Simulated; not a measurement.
# Nudged elastic band run: C$_{2}$H$_{8}$AlCl

The input (input.yaml):

```yaml
crystal:
  periodic: [false, false, false]
  atoms:
    - { symbol: Al, position_ang: [-0.00122, -0.290022, -0.018316] }
    - { symbol: Cl, position_ang: [-0.020386, -0.840906, 2.047951] }
    - { symbol: C, position_ang: [1.751798, -0.110067, -0.861972] }
    - { symbol: H, position_ang: [2.090813, -1.077319, -1.257857] }
    - { symbol: H, position_ang: [1.730658, 0.591061, -1.705306] }
    - { symbol: H, position_ang: [2.514471, 0.228901, -0.151954] }
    - { symbol: C, position_ang: [-1.748686, -0.095563, -0.870989] }
    - { symbol: H, position_ang: [-2.277629, -1.057511, -0.898512] }
    - { symbol: H, position_ang: [-2.388979, 0.596464, -0.309583] }
    - { symbol: H, position_ang: [-1.674024, 0.272231, -1.901373] }
    - { symbol: H, position_ang: [0.099621, 2.66141, 0.485057] }
    - { symbol: H, position_ang: [0.077962, 2.386321, 1.176354] }
basis:
  gaussian: { orbitals: "6-31G*" }
hamiltonian:
  xc: b3lyp
  dispersion: d4
neb:
  order_check: false
  images: 7
  f_tol: 0.05
  max_iterations: 47
  final_atoms:
    - { symbol: Al, position_ang: [0.02440602, 0.79563201, -0.50348783] }
    - { symbol: Cl, position_ang: [0.00275437, 0.08648277, 2.22930263] }
    - { symbol: C, position_ang: [1.72709185, -0.06910967, -0.98273233] }
    - { symbol: H, position_ang: [1.67601222, -1.16373803, -0.91935524] }
    - { symbol: H, position_ang: [2.00916367, 0.17161202, -2.01834464] }
    - { symbol: H, position_ang: [2.55711298, 0.26346342, -0.34674685] }
    - { symbol: C, position_ang: [-1.71165974, 0.00251318, -0.98681203] }
    - { symbol: H, position_ang: [-1.71262169, -1.09167024, -0.89350233] }
    - { symbol: H, position_ang: [-2.53548423, 0.38984756, -0.37388538] }
    - { symbol: H, position_ang: [-1.96595375, 0.22592038, -2.03381508] }
    - { symbol: H, position_ang: [0.05692292, 2.31597302, 0.01121024] }
    - { symbol: H, position_ang: [0.02665438, 1.33807359, 2.55166883] }
  initial_path:
    images:
      - { positions_ang: [[-0.00122, -0.290022, -0.018316], [-0.020386, -0.840906, 2.047951], [1.751798, -0.110067, -0.861972], [2.090813, -1.077319, -1.257857], [1.730658, 0.591061, -1.705306], [2.514471, 0.228901, -0.151954], [-1.748686, -0.095563, -0.870989], [-2.277629, -1.057511, -0.898512], [-2.388979, 0.596464, -0.309583], [-1.674024, 0.272231, -1.901373], [0.099621, 2.66141, 0.485057], [0.077962, 2.386321, 1.176354]] }
      - { positions_ang: [[-0.00088326, -0.21853977, -0.01452834], [-0.01514047, -0.63915575, 2.18012884], [1.74033544, -0.08062943, -0.89358032], [2.07704891, -1.06709024, -1.23607822], [1.69028189, 0.57502366, -1.7689409], [2.50473624, 0.30644753, -0.21160673], [-1.73802752, -0.06994877, -0.90019023], [-2.27472102, -1.02471374, -0.8661992], [-2.3693338, 0.66806462, -0.40022251], [-1.63165851, 0.22175715, -1.94539731], [0.0955231, 2.43409036, 0.51470606], [0.076238, 2.15969439, 1.27540888]] }
      - { positions_ang: [[-0.00054652, -0.14705755, -0.01074069], [-0.00989494, -0.4374055, 2.31230667], [1.72887288, -0.05119186, -0.92518864], [2.06328482, -1.05686147, -1.21429944], [1.64990578, 0.55898631, -1.8325758], [2.49500149, 0.38399406, -0.27125947], [-1.72736905, -0.04433455, -0.92939145], [-2.27181303, -0.99191648, -0.8338864], [-2.34968861, 0.73966524, -0.49086203], [-1.58929301, 0.1712833, -1.98942162], [0.09142519, 2.20677072, 0.54435511], [0.074514, 1.93306777, 1.37446376]] }
      - { positions_ang: [[-0.00020979, -0.07557532, -0.00695303], [-0.00464941, -0.23565525, 2.44448451], [1.71741032, -0.0217543, -0.95679697], [2.04952074, -1.04663271, -1.19252065], [1.60952967, 0.54294897, -1.8962107], [2.48526673, 0.4615406, -0.3309122], [-1.71671057, -0.01872032, -0.95859268], [-2.26890505, -0.95911922, -0.8015736], [-2.33004341, 0.81126586, -0.58150154], [-1.54692752, 0.12080945, -2.03344593], [0.08732729, 1.97945108, 0.57400417], [0.07279, 1.70644116, 1.47351863]] }
      - { positions_ang: [[0.00012695, -0.00409309, -0.00316537], [0.00059612, -0.033905, 2.57666234], [1.70594776, 0.00768327, -0.98840529], [2.03575665, -1.03640394, -1.17074187], [1.56915356, 0.52691163, -1.9598456], [2.47553198, 0.53908713, -0.39056494], [-1.7060521, 0.00689391, -0.9877939], [-2.26599706, -0.92632195, -0.7692608], [-2.31039822, 0.88286647, -0.67214106], [-1.50456202, 0.0703356, -2.07747024], [0.08322939, 1.75213144, 0.60365322], [0.071066, 1.47981454, 1.57257351]] }
      - { positions_ang: [[0.00619672, 0.19583818, -0.12824599], [0.00113568, -0.00380806, 2.48982241], [1.71123378, -0.01151496, -0.98698705], [1.94582054, -1.06823746, -1.10789521], [1.67915609, 0.43808673, -1.97447036], [2.49592723, 0.4701812, -0.37961042], [-1.70745401, 0.00579873, -0.98754844], [-2.12765322, -0.96765903, -0.80032118], [-2.36666972, 0.75961175, -0.59757714], [-1.61990995, 0.10923179, -2.06655645], [0.07665277, 1.89309183, 0.45554248], [0.0599631, 1.4443793, 1.81734734]] }
      - { positions_ang: [[0.01226649, 0.39576946, -0.2533266], [0.00167524, 0.02628888, 2.40298248], [1.7165198, -0.0307132, -0.98556881], [1.85588443, -1.10007099, -1.04504855], [1.78915861, 0.34926182, -1.98909512], [2.51632248, 0.40127527, -0.36865589], [-1.70885592, 0.00470355, -0.98730297], [-1.98930938, -1.0089961, -0.83138156], [-2.42294122, 0.63635702, -0.52301322], [-1.73525788, 0.14812799, -2.05564266], [0.07007615, 2.03405223, 0.30743173], [0.04886019, 1.40894407, 2.06212117]] }
      - { positions_ang: [[0.01833625, 0.59570074, -0.37840721], [0.0022148, 0.05638583, 2.31614256], [1.72180583, -0.04991143, -0.98415057], [1.76594832, -1.13190451, -0.9822019], [1.89916114, 0.26043692, -2.00371988], [2.53671773, 0.33236934, -0.35770137], [-1.71025783, 0.00360836, -0.9870575], [-1.85096553, -1.05033317, -0.86244195], [-2.47921272, 0.51310229, -0.4484493], [-1.85060582, 0.18702418, -2.04472887], [0.06349954, 2.17501262, 0.15932099], [0.03775728, 1.37350883, 2.306895]] }
      - { positions_ang: [[0.02440602, 0.79563201, -0.50348783], [0.00275437, 0.08648277, 2.22930263], [1.72709185, -0.06910967, -0.98273233], [1.67601222, -1.16373803, -0.91935524], [2.00916367, 0.17161202, -2.01834464], [2.55711298, 0.26346342, -0.34674685], [-1.71165974, 0.00251318, -0.98681203], [-1.71262169, -1.09167024, -0.89350233], [-2.53548423, 0.38984756, -0.37388538], [-1.96595375, 0.22592038, -2.03381508], [0.05692292, 2.31597302, 0.01121024], [0.02665438, 1.33807359, 2.55166883]] }
```

Run as:

```bash
$ dft run input.yaml --threads 2 --pin off --max-ram 3072MiB --backend cpu --events-out ev --progress --plain --runs-dir out
```

Output, in part (warnings, iteration lines, the closing report on the highest movable image, with atoms numbered from 0):

```
NEB end point (image 0): max|allowed force component| = 8.541e-3 eV/Å (the criterion of neb.relax_end_points is 1.000e-2)
NEB end point (image 8): max|allowed force component| = 2.235e-2 eV/Å (the criterion of neb.relax_end_points is 1.000e-2)
NEB iter   1: max|band force component| = 3.098e0 eV/Å  barrier→ = 2.3232 eV  barrier← = 0.7295 eV  Δτ_max = 0.2000 Å  (224 SCF iters)
NEB iter   2: max|band force component| = 2.033e0 eV/Å  barrier→ = 1.7177 eV  barrier← = 0.1241 eV  Δτ_max = 0.2000 Å  (188 SCF iters)
NEB iter   3: max|band force component| = 7.092e-1 eV/Å  barrier→ = 1.7020 eV  barrier← = 0.1084 eV  Δτ_max = 0.2000 Å  (183 SCF iters)
NEB iter   4: max|band force component| = 1.322e0 eV/Å  barrier→ = 1.7808 eV  barrier← = 0.1872 eV  Δτ_max = 0.1008 Å  (179 SCF iters)
NEB iter   5: max|band force component| = 1.694e-1 eV/Å  barrier→ = 1.6550 eV  barrier← = 0.0613 eV  CI = image 6  Δτ_max = 0.2000 Å  (175 SCF iters)
NEB iter   6: max|band force component| = 7.062e-1 eV/Å  barrier→ = 1.6792 eV  barrier← = 0.0856 eV  CI = image 6  Δτ_max = 0.0998 Å  (173 SCF iters)
NEB iter   7: max|band force component| = 3.700e-1 eV/Å  barrier→ = 1.6729 eV  barrier← = 0.0793 eV  CI = image 6  Δτ_max = 0.0582 Å  (170 SCF iters)
NEB iter   8: max|band force component| = 1.171e-1 eV/Å  barrier→ = 1.6723 eV  barrier← = 0.0786 eV  CI = image 6  Δτ_max = 0.0274 Å  (172 SCF iters)
NEB iter   9: max|band force component| = 6.128e-2 eV/Å  barrier→ = 1.6717 eV  barrier← = 0.0780 eV  CI = image 6  Δτ_max = 0.0170 Å  (157 SCF iters)
NEB iter  10: max|band force component| = 2.050e-2 eV/Å  barrier→ = 1.6715 eV  barrier← = 0.0779 eV  CI = image 6  Δτ_max = 0.0000 Å  (332 SCF iters)
Total energy: -21324.80717552 eV, -783.6722092270 hartree
Atom 0 at     0.019187     0.602496    -0.327361 Å, force    -0.005385    -0.017409     0.000447 eV/Å
Atom 1 at     0.010446     0.094317     2.281513 Å, force    -0.002756     0.010473    -0.013169 eV/Å
Atom 2 at     1.764642    -0.043022    -0.934497 Å, force     0.003669     0.006226    -0.018718 eV/Å
Atom 3 at     1.806362    -1.139469    -0.938416 Å, force    -0.002135     0.002468    -0.000233 eV/Å
Atom 4 at     1.974005     0.288370    -1.961367 Å, force    -0.003100    -0.004490     0.015450 eV/Å
Atom 5 at     2.583845     0.319053    -0.303028 Å, force    -0.001837     0.000544     0.004980 eV/Å
Atom 6 at    -1.748378     0.027566    -0.942117 Å, force    -0.007242     0.010774    -0.012794 eV/Å
Atom 7 at    -1.842521    -1.065646    -0.932456 Å, force     0.003869     0.006600    -0.000145 eV/Å
Atom 8 at    -2.556000     0.437506    -0.324532 Å, force     0.009791    -0.006617    -0.000501 eV/Å
Atom 9 at    -1.930654     0.355113    -1.975428 Å, force    -0.000483    -0.007267     0.014624 eV/Å
Atom 10 at     0.043062     2.062916     0.464021 Å, force     0.004350     0.004609    -0.001951 eV/Å
Atom 11 at     0.030403     1.325798     1.627169 Å, force     0.001260    -0.005912     0.012011 eV/Å
Dipole moment:     0.001671     0.062036    -0.235711 e Å
```

The forces met the threshold. A vibrational analysis at the climbing image gives one clearly imaginary mode, 383i cm⁻¹: a first-order saddle point. The orbitals stay closed-shell, which can raise the energy where a bond breaks towards radicals; this wasn't checked here.

Final band (atoms are numbered from 1 in the order of the input):

| image | path coordinate (Å) | energy (eV) | H11–H12 (Å) | Al1–H11 (Å) | Cl2–H12 (Å) |
| --- | --- | --- | --- | --- | --- |
| 0 | 0.00 | 0.00 | 0.74 | 3.00 | 3.34 |
| 1 | 0.43 | 0.00 | 0.74 | 2.95 | 3.24 |
| 2 | 0.86 | 0.03 | 0.75 | 2.62 | 2.85 |
| 3 | 1.29 | 0.15 | 0.75 | 2.32 | 2.50 |
| 4 | 1.72 | 0.47 | 0.77 | 2.04 | 2.12 |
| 5 | 2.14 | 1.25 | 0.93 | 1.80 | 1.74 |
| 6 | 2.57 | 1.67 | 1.38 | 1.66 | 1.39 |
| 7 | 3.15 | 1.62 | 2.02 | 1.62 | 1.30 |
| 8 | 3.72 | 1.59 | 2.72 | 1.61 | 1.29 |

The run took 7.2 min on 2 threads of Intel(R) Xeon(R) Processor @ 2.50GHz (Skylake/Cascade Lake) (shared host), peak memory 0.19 GiB.
